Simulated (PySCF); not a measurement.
PySCF was given this input:
```python
from pyscf import gto, scf, dft

mol = gto.M(
    atom='''
O    -0.00000000   -0.00000000   -0.60491107
O     0.00000000    0.00000000    0.60491107
''',
    basis='def2-qzvpp',
    spin=2,
    verbose=4,
)

mf = dft.UKS(mol)
mf.xc = 'pbe0'
mf = mf.density_fit(auxbasis='def2-universal-jkfit')
mf.kernel()
```

**Question.** What does this run give for the dipole moment, number of basis functions?

**Answer.** 
- dipole moment = 0.00 D
- number of basis functions = 114

The dipole moment vanishes because the two O atoms are equivalent. The number of basis functions depends only on the atoms and the basis set, not on the functional or the SCF state.
